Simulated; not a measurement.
All-electron atom: No18+ in [Hg] 5f4 (the NIST ground configuration).

Method: Dirac Kohn-Sham, LB94 model potential, spin-unpolarised, spherical densities, finite nucleus; open shells fill j = l - 1/2 first; Fermi nuclear charge, rms radius 5.9 fm (estimated from 0.836 A^(1/3) + 0.57 fm); computed with a radial shooting solver on a logarithmic mesh with Libxc functionals.

Energy parts (hartree):
part                   energy
kinetic            48036.5461
electron-nucleus  -96359.5636
Hartree            12234.6327
(The LB94 potential has no energy functional, so no total or exchange-correlation energy is given.)

Orbitals (lengths in bohr, moments of r in powers of bohr; r(90%) holds 90 % of the orbital's charge):
| orbital | occ. | eigenvalue (hartree) | <r^2> | r(90%) | <r> |
|---|---|---|---|---|---|
| 1s1/2 | 2 | -5524.102 | 0.0001924 | 0.0218 | 0.01161 |
| 2s1/2 | 2 | -1087.570 | 0.002780 | 0.0763 | 0.04776 |
| 2p1/2 | 2 | -1055.719 | 0.001857 | 0.0653 | 0.03794 |
| 2p3/2 | 4 | -815.6699 | 0.003009 | 0.0808 | 0.04965 |
| 3s1/2 | 2 | -294.5507 | 0.01810 | 0.185 | 0.1251 |
| 3p1/2 | 2 | -279.3418 | 0.01602 | 0.177 | 0.1166 |
| 3p3/2 | 4 | -222.5936 | 0.02200 | 0.206 | 0.1374 |
| 3d3/2 | 4 | -198.4000 | 0.01629 | 0.183 | 0.1178 |
| 3d5/2 | 6 | -187.6693 | 0.01785 | 0.191 | 0.1237 |
| 4s1/2 | 2 | -90.10539 | 0.08230 | 0.386 | 0.2697 |
| 4p1/2 | 2 | -82.92875 | 0.08075 | 0.386 | 0.2660 |
| 4p3/2 | 4 | -67.40871 | 0.1058 | 0.440 | 0.3053 |
| 4d3/2 | 4 | -55.99061 | 0.1023 | 0.440 | 0.2982 |
| 4d5/2 | 6 | -53.25948 | 0.1098 | 0.455 | 0.3092 |
| 4f5/2 | 6 | -38.26840 | 0.09750 | 0.444 | 0.2901 |
| 4f7/2 | 8 | -37.49316 | 0.1009 | 0.451 | 0.2953 |
| 5s1/2 | 2 | -31.81772 | 0.3240 | 0.758 | 0.5382 |
| 5p1/2 | 2 | -28.76620 | 0.3405 | 0.781 | 0.5506 |
| 5p3/2 | 4 | -24.44174 | 0.4397 | 0.885 | 0.6266 |
| 5d3/2 | 4 | -19.86609 | 0.5011 | 0.955 | 0.6665 |
| 5d5/2 | 6 | -19.19073 | 0.5341 | 0.985 | 0.6885 |
| 6s1/2 | 2 | -14.93306 | 1.134 | 1.40 | 1.012 |
| 5f5/2 | 4 | -13.78998 | 0.6929 | 1.14 | 0.7798 |
| 6p1/2 | 0 | -13.70683 | 1.235 | 1.46 | 1.055 |
| 5f7/2 | 0 | -13.64213 | 0.7112 | 1.16 | 0.7904 |
| 6p3/2 | 0 | -12.34881 | 1.510 | 1.61 | 1.167 |
| 7s1/2 | 0 | -8.85536 | 3.030 | 2.26 | 1.654 |

The highest occupied level is 5f5/2 at -375.24 eV. The density falls to 0.001 e/bohr^3 at r = 1.99 bohr. For comparison, the ionisation energy in NIST's Atomic Spectra Database is 394 eV (theoretical). In exact Kohn-Sham theory the highest level is minus the ionisation energy, but local and semilocal functionals leave it too shallow, through self-interaction and a potential that decays too fast; potentials with the right tail come closer. Summed over all electrons, <r^2> = 16.90 bohr^2, which gives a Langevin (diamagnetic) susceptibility term of -13.4 x 10^-6 cm^3/mol.

Beside tabulated values, note that spin-unpolarised runs miss the spin-polarisation part of the exchange energy of open shells.

Cost: the calculation behind this needed 0.18 s of wall time on one thread (processor not recorded).
